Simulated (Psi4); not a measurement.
p-xylene (C8H10), singlet, at a GFN2-xTB geometry. Base run: TPSS/6-31G (Psi4 1.11).

The Psi4 input:
```
memory 2 GB

molecule {
0 1
  C     2.90010343    0.10407050    0.07787277
  C     1.40316491    0.03832036    0.03106845
  C     0.69680774    0.62920730   -1.00842597
  C    -0.68465728    0.58487718   -1.04300050
  C    -1.40253119   -0.05177108   -0.03913414
  C    -2.90108119   -0.08331770   -0.06542841
  C    -0.69623188   -0.64142983    1.00109676
  C     0.68523148   -0.59706443    1.03569245
  H     3.31899475    0.12674528   -0.92572707
  H     3.21787642    1.01005545    0.59561790
  H     3.30982381   -0.74990579    0.61248457
  H     1.23551140    1.12768548   -1.80226716
  H    -1.21364435    1.04918714   -1.86364012
  H    -3.27853436   -0.98551728    0.41076665
  H    -3.30198950    0.77524528    0.47493309
  H    -3.27255782   -0.04106511   -1.08678823
  H    -1.23473299   -1.14420713    1.79236000
  H     1.21441655   -1.06557715    1.85381189
}

set basis 6-31g

energy('tpss')
print_variables()
```

The base run was repeated with changes; each row names its change, and settings that it needs were set with it.

| change | ΔE vs base (kcal/mol) | <S^2> | SCF cycles | dipole (D) |
|---|---|---|---|---|
| base | 0.000 | 0.000 | 8 | 0.11 |
| charge = 2; multiplicity = 1 | 519.6 | 0.000 | 10 | - |
| charge = 0; multiplicity = 5 | 197.1 | 6.008 | 9 | 0.11 |
| charge = 1; multiplicity = 2 | 188.3 | 0.755 | 10 | - |
| charge = -1; multiplicity = 2 | ___ | 0.755 | 26 | - |
| reference = unrestricted | 0.000 | 0.000 | 8 | 0.11 |
| charge = 1; multiplicity = 4 | 289.8 | 3.760 | 10 | - |
| charge = 0; multiplicity = 3 | ___ | ___ | 17 | ___ |

Task: Fill in the missing entries.

Result: 
- charge = -1; multiplicity = 2, ΔE vs base (kcal/mol): 54.74
- charge = 0; multiplicity = 3, ΔE vs base (kcal/mol): 100.6
- charge = 0; multiplicity = 3, <S^2>: 2.030
- charge = 0; multiplicity = 3, dipole (D): 0.12

Open shells are given as the SCF converged; they aren't shown to be the lowest states, and a large step between rows can be another state.

All states are at the same geometry, so the differences are vertical. Another spin state of an ion may lie lower. Anions depend strongly on diffuse functions, and one that lies above the neutral species isn't bound at this level. A row whose <S^2> is well above S(S+1) is a mixture of spin states.
